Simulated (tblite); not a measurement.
Isomers of C5H7FSSi. Level: GFN2-xTB in tblite, geometry and Hessian alike; calculated harmonic values, unscaled, isolated species. Against measured fundamentals such values can be off by several per cent, at times by over 20. Modes of hydrogen on silicon can be 10 to 20 % off. One conformer each.

Electronic energies: GFN2-xTB at the same geometries; isomer energies are rough at this level and their order can be wrong.

```json
{"SMILES": "C#C/C=C(\\[SiH2]F)SC", "electronic energy, lowest = 0 (kJ/mol)": "0.0"}
{"SMILES": "C#C[Si@@H]1[C@H](F)[C@@H]1SC", "electronic energy, lowest = 0 (kJ/mol)": "295.7"}
{"SMILES": "C#CC/C(=C/F)S[SiH3]", "electronic energy, lowest = 0 (kJ/mol)": "76.2"}
```

Task: How do GFN2-xTB zero-point energies change the relative energies?

Result: 
| SMILES | ZPE (kJ/mol) | of it from modes above 1550 cm⁻¹ | electronic (kJ/mol) | with ZPE, lowest = 0 (kJ/mol) | lowest mode (cm⁻¹) | rings |
| --- | --- | --- | --- | --- | --- | --- |
| C#C/C=C(\[SiH2]F)SC | 255.7 | 144.0 | 0.0 | 0.0 | 31 | 0 |
| C#CC/C(=C/F)S[SiH3] | 252.4 | 140.1 | 76.2 | 72.9 | 15 | 0 |
| C#C[Si@@H]1[C@H](F)[C@@H]1SC | 261.3 | 137.5 | 295.7 | 301.3 | 51 | 1 |

The zero-point energies span 8.9 kJ/mol, from `C#CC/C(=C/F)S[SiH3]` to `C#C[Si@@H]1[C@H](F)[C@@H]1SC`. The order is unchanged.

Cost: 3 timed runs behind this (GFN2-xTB harmonic vibrations; inputs of 15 atoms) needed 0.47 to 2 s of wall time each, on one thread of various Arm Neoverse and Intel Xeon processors. The hosts were shared with other jobs.
